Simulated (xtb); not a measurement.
AuCl₄ (SMILES [Cl][Au-]([Cl])([Cl])[Cl]), charge -1, singlet, at a GFN2-xTB geometry (such geometries of metal compounds can be far from the true shape).

Here is a job for xtb.
```
$ xtb mol.xyz --gfn 2 --chrg -1 --hess --json

# file mol.xyz
5

Au    -0.00000000     0.00000000    -0.00000000
Cl     2.10237282    -0.85465654     0.00310144
Cl     0.85465979     2.10237254    -0.00228057
Cl    -2.10237282     0.85465654    -0.00310144
Cl    -0.85465979    -2.10237254     0.00228057
```

### Question
What does this run give for the total energy, HOMO-LUMO gap?

### Answer

* **total energy**: -22.4269 Eh
* **HOMO-LUMO gap**: 1.93 eV
